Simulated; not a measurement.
Values are calculated unless marked as measured or tabulated.
Cn III, 110 electrons, occupied as [Hg] 5f14 6p(1/2: 2, 3/2: 3) 6d(3/2: 4, 5/2: 5) 7s2 (not the ground configuration).

Code: a radial shooting solver on a logarithmic mesh with Libxc functionals. Model: Dirac Kohn-Sham, PBE, spin-unpolarised, spherical densities, finite nucleus; Fermi nuclear charge, rms radius 6.07 fm (estimated from 0.836 A^(1/3) + 0.57 fm).

Energy parts (hartree):
total: -47352.9813
kinetic: 67574.2179
electron-nucleus: -131025.6325
Hartree: 16800.6840
exchange-correlation: -702.2507

Orbitals (lengths in bohr, moments of r in powers of bohr):
orbital  occ.  eigenvalue (hartree)      <r^2>
1s1/2       2             -7032.415  0.0001411
2s1/2       2             -1429.155   0.002001
2p1/2       2             -1393.864   0.001285
2p3/2       4             -995.4762   0.002433
3s1/2       2             -383.2261    0.01324
3p1/2       2             -365.5718    0.01153
3p3/2       4             -269.3152    0.01750
3d3/2       4             -241.2389    0.01281
3d5/2       6             -224.7872    0.01432
4s1/2       2             -109.8505    0.05958
4p1/2       2             -101.1390    0.05769
4p3/2       4             -73.74087    0.08175
4d3/2       4             -60.09802    0.07759
4d5/2       6             -55.67152    0.08442
4f5/2       6             -37.76760    0.07232
4f7/2       8             -36.46636    0.07531
5s1/2       2             -28.98984     0.2307
5p1/2       2             -25.08621     0.2391
5p3/2       4             -17.25941     0.3354
5d3/2       4             -11.54966     0.3788
5d5/2       6             -10.44105     0.4128
5f5/2       6              -3.71874     0.5712
5f7/2       8              -3.48569     0.5989
6s1/2       2              -5.88377     0.9589
6p1/2       2              -4.47498      1.094
6p3/2       3              -2.83369      1.653
6d3/2       4              -1.21609      2.731
6d5/2       5              -1.07823      3.105
7s1/2       2              -1.06109      5.354

The highest occupied level is 7s1/2 at -28.874 eV. The electron density at the nucleus is 3.499e+07 e/bohr^3. The density falls to 0.001 e/bohr^3 at r = 3.82 bohr. Summed over all electrons, <r^2> = 63.40 bohr^2, which gives a Langevin (diamagnetic) susceptibility term of -50.2 x 10^-6 cm^3/mol.

Cost: the calculation behind this took 0.16 s of wall time on one thread (processor not recorded).
